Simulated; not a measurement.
Reactions of C$_{2}$H$_{6}$FNS (`CSC(N)F`).

Gas-phase electronic energies from the program, PBE0-D4/def2-TZVP geometries. CCSD(T)/CBS is the MP2 limit (def2-TZVPP, def2-QZVPP) plus CCSD(T) − MP2 in def2-TZVPP, frozen cores. This one scheme is used for every species, atoms too. DFT in def2-TZVPP. B3LYP here is the variant with VWN-RPA as its local correlation; programs differ in this. No spin–orbit coupling; open shells (•) take unrestricted orbitals. Spin–orbit coupling would lower the free atoms: a little for C, F, S. For Se outer-core shells are correlated without core-valence functions, so the limit isn't a true one: a few kJ/mol of doubt a bond, and 10 to 20 or more in all where bonds break to atoms. Scalar relativity is left out up to krypton. Each species was taken in one conformer, which may not be the lowest.

```tsv
reaction	B3LYP-D4 (kJ/mol)	HF/CBS(def2) (kJ/mol)	r2SCAN-D4 (kJ/mol)	CCSD(T)/CBS(def2) (kJ/mol)
`CSC(N)F` + `S[SiH2][SeH]` → `C[Se][SiH2]S` + `NC(F)S`	8	12	10	10
`CSC(N)F` + `O[SiH3]` → `NC(F)O[SiH3]` + CH₃SH	-1	-19	1	5
`CSC(N)F` + H₂ → `CSCF` + NH₃	-52	-72	-47	-55
`CSC(N)F` + H₂ → `CSCN` + H–F	-60	-71	-54	-73
`CSC(N)F` + H₂S → `NC(F)S` + CH₃SH	22	17	24	25
`CSC(N)F` + `CCCCCCCCCCC` → `CCCCCCCCCCCC` + `NC(F)S`	15	24	17	15
`CSC(N)F` → `[CH2]` (triplet) + `NC(F)S`	438	295	424	446
`CSC(N)F` + CH₄ → `CSC(C)F` + NH₃	5	4	6	-3
`CSC(N)F` + CH₄ → `CSC(C)N` + H–F	1	9	4	-18
`CSC(N)F` → 2 C• + F• + 6 H• + N• + S•	3986	2769	3989	3981
```

Largest T1 diagnostic: 0.012, for `NC(F)O[SiH3]`.

Wall-clock times of runs on species here (2 to 38 atoms): PBE0-D4/def2-TZVPP single point (19 runs), 0.05 to 22 s each on 2 to 11 threads, plus one NVIDIA H100 GPU for 2 of the runs; CCSD(T)/def2-TZVPP single point (19 runs), 0.1 s to 7.8 min each on 2 to 11 threads, plus one NVIDIA H100 GPU for 2 of the runs. They ran on various AMD EPYC, Arm Neoverse and Intel Xeon processors (where recorded). Some hosts were shared, so the times are rough. The program was a development build.
